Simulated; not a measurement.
Trial structure: H10Si5 (intended: SMILES [SiH2]1[SiH2][SiH2][SiH2][SiH2]1), unrefined distance-geometry conformer 1.

```xyz
15

Si    -1.4210    -0.8898     0.7372
Si    -0.3397    -1.4075    -1.1469
Si     0.7313     0.5013    -1.6090
Si     1.5390     0.8975     0.4494
Si    -0.4190     0.9303     1.5534
H     -1.3568    -2.0052     1.6804
H     -2.8106    -0.5033     0.4142
H     -1.2353    -1.8147    -2.2175
H      0.6152    -2.4772    -0.8702
H     -0.2716     1.4989    -1.9552
H      1.7806     0.3399    -2.5956
H      2.3023    -0.2481     0.9196
H      2.2355     2.1648     0.5396
H     -0.2325     0.8702     2.9952
H     -1.1173     2.1429     1.1055
```
Charge 0, spin multiplicity 1.

Problem. Describe the outcome of relaxing it with PBE0/def2-TZVP, restricted.

Solution. After 9 energy evaluations the energy has fallen by 57.2 kJ/mol and the intended bonds are there. The end point (C1): very flat minimum (lowest mode 7 cm⁻¹; its symmetry is not resolved).

Final geometry:
```xyz
15

Si    -1.5486    -0.9376     0.7806
Si    -0.4412    -1.4567    -1.2345
Si     0.8742     0.4299    -1.6979
Si     1.5767     1.0710     0.4443
Si    -0.4124     0.9223     1.6802
H     -1.5011    -2.0967     1.7149
H     -2.9774    -0.5994     0.5300
H     -1.3826    -1.8083    -2.3331
H      0.4623    -2.6189    -0.9994
H      0.0121     1.5064    -2.2646
H      1.9869     0.1599    -2.6495
H      2.5500     0.0621     0.9523
H      2.2119     2.4163     0.5014
H     -0.1879     0.8018     3.1472
H     -1.2229     2.1478     1.4281
```

Bonds are judged by distance (1.2 times the sum of covalent radii, 1.32 for bridging hydrogen, 1.5 where pieces are held stiffly; atoms across a flat four-ring of two O, N, S or halogen bridges, and doubly bridged s-block atoms, are not joined).
